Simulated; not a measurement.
Results of a calculation; reference values are marked as such.
All-electron atom: Se4+ in [Ar] 3d10 4p2 (not the ground configuration). Level of theory: Dirac Kohn-Sham, LDA (Slater exchange, Perdew-Wang correlation), spin-unpolarised, spherical densities, finite nucleus; open shells are shared between the two j in proportion to 2j + 1; Fermi nuclear charge, rms radius 4.14 fm (a radial shooting solver on a logarithmic mesh with Libxc functionals).

Unscreened Slater integrals over Kohn-Sham orbitals (hartree). Large and small components are both included. Empty in this configuration: 4s1/2.

\begin{tabular}{lr}
integral & value \\ \hline
F0(4p3/2,4p3/2) & 0.50625 \\
F2(4p3/2,4p3/2) & 0.27013 \\
F0(4p3/2,4p1/2) & 0.50951 \\
G2(4p3/2,4p1/2) & 0.27162 \\
F0(4p3/2,3d5/2) & 0.64943 \\
F2(4p3/2,3d5/2) & 0.15125 \\
G1(4p3/2,3d5/2) & 0.054421 \\
G3(4p3/2,3d5/2) & 0.050248 \\
F0(4p3/2,3d3/2) & 0.64991 \\
F2(4p3/2,3d3/2) & 0.15039 \\
G1(4p3/2,3d3/2) & 0.053888 \\
G3(4p3/2,3d3/2) & 0.049792 \\
F0(4p3/2,4s1/2) & 0.53508 \\
G1(4p3/2,4s1/2) & 0.36160 \\
F0(4p1/2,4p1/2) & 0.51287 \\
F0(4p1/2,3d5/2) & 0.65697 \\
G3(4p1/2,3d5/2) & 0.051794 \\
F0(4p1/2,3d3/2) & 0.65746 \\
G1(4p1/2,3d3/2) & 0.055844 \\
F0(4p1/2,4s1/2) & 0.53913 \\
G1(4p1/2,4s1/2) & 0.36690 \\
F0(3d5/2,3d5/2) & 1.4723 \\
F2(3d5/2,3d5/2) & 0.70047 \\
F4(3d5/2,3d5/2) & 0.43967 \\
F0(3d5/2,3d3/2) & 1.4771 \\
F2(3d5/2,3d3/2) & 0.70254 \\
G2(3d5/2,3d3/2) & 0.70122 \\
G4(3d5/2,3d3/2) & 0.44015 \\
F0(3d5/2,4s1/2) & 0.72031 \\
G2(3d5/2,4s1/2) & 0.070511 \\
F0(3d3/2,3d3/2) & 1.4820 \\
F2(3d3/2,3d3/2) & 0.70466 \\
F0(3d3/2,4s1/2) & 0.72089 \\
G2(3d3/2,4s1/2) & 0.069731 \\
F0(4s1/2,4s1/2) & 0.57098 \\
\end{tabular}

Cost: the run behind this took 0.11 s on one thread (processor not recorded).
